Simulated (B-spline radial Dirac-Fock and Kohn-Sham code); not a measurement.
Electron momentum distribution of Md: Compton profiles

System: the free mendelevium atom, [Rn] 5f13 7s2.

Calculated with an atomic code on a B-spline grid, using the impulse approximation on relativistic Hartree-Fock (Dirac-Fock) wave functions, averaged over the configuration. pz is in atomic units of momentum; subshell profiles are per electron, for a selection of subshells; open shells are spread over both j values by their weights.

| pz | J total | J 2s1/2 | J 4d5/2 | J 5f7/2 | J 7s1/2 |
| --- | --- | --- | --- | --- | --- |
| 0 | 13.56 | 0.0231 | 0.0524 | 0.146 | 1.86 |
| 0.1 | 13.07 | 0.0231 | 0.0524 | 0.146 | 1.61 |
| 0.2 | 11.95 | 0.0231 | 0.0524 | 0.146 | 1.08 |
| 0.3 | 10.86 | 0.0230 | 0.0524 | 0.146 | 0.567 |
| 0.4 | 10.11 | 0.0230 | 0.0524 | 0.146 | 0.249 |
| 0.5 | 9.672 | 0.0230 | 0.0524 | 0.146 | 0.106 |
| 0.6 | 9.382 | 0.0230 | 0.0524 | 0.146 | 0.0592 |
| 0.8 | 8.866 | 0.0230 | 0.0524 | 0.145 | 0.0498 |
| 1 | 8.286 | 0.0230 | 0.0524 | 0.144 | 0.0432 |
| 1.2 | 7.701 | 0.0230 | 0.0524 | 0.141 | 0.0295 |
| 1.4 | 7.177 | 0.0230 | 0.0524 | 0.137 | 0.0173 |
| 1.6 | 6.737 | 0.0229 | 0.0524 | 0.132 | 0.00930 |
| 1.8 | 6.370 | 0.0229 | 0.0523 | 0.125 | 0.00511 |
| 2 | 6.055 | 0.0228 | 0.0523 | 0.118 | 0.00330 |
| 2.5 | 5.360 | 0.0227 | 0.0522 | 0.0966 | 0.00259 |
| 3 | 4.684 | 0.0226 | 0.0520 | 0.0754 | 0.00235 |
| 4 | 3.455 | 0.0222 | 0.0506 | 0.0408 | 0.000970 |
| 5 | 2.627 | 0.0218 | 0.0476 | 0.0194 | 0.000348 |
| 7 | 1.853 | 0.0207 | 0.0363 | 0.00383 | 0.000263 |
| 10 | 1.225 | 0.0184 | 0.0163 | 0.00167 | 6.08e-05 |
| 15 | 0.6257 | 0.0141 | 0.00303 | 0.00110 | 3.24e-05 |
| 20 | 0.3616 | 0.00977 | 0.00226 | 0.000407 | 9.33e-06 |
| 30 | 0.1487 | 0.00376 | 0.00127 | 4.31e-05 | 3.44e-06 |
| 40 | 0.07308 | 0.00129 | 0.000401 | 5.28e-06 | 1.70e-06 |
| 60 | 0.02451 | 0.000535 | 3.66e-05 | < 1e-6 | < 1e-6 |
| 100 | 0.006140 | 0.000391 | < 1e-6 | < 1e-6 | < 1e-6 |

J(0) = 13.56. The 7s1/2 subshell gives the largest part, 27 %.

Mean momentum ⟨p⟩ by subshell (a.u.): 1s1/2 135, 2s1/2 47.9, 2p1/2 61.5, 2p3/2 46.2, 3s1/2 23.2, 3p1/2 27.6, 3p3/2 23.0, 3d3/2 27.6, 3d5/2 26.4, 4s1/2 12.5, 4p1/2 14.1, 4p3/2 12.2, 4d3/2 13.8, 4d5/2 13.3, 4f5/2 14.8, 4f7/2 14.5, 5s1/2 6.48, 5p1/2 6.99, 5p3/2 6.09, 5d3/2 6.26, 5d5/2 6.01, 5f5/2 4.95, 5f7/2 4.77, 6s1/2 2.68, 6p1/2 2.70, 6p3/2 2.12, 7s1/2 0.563.
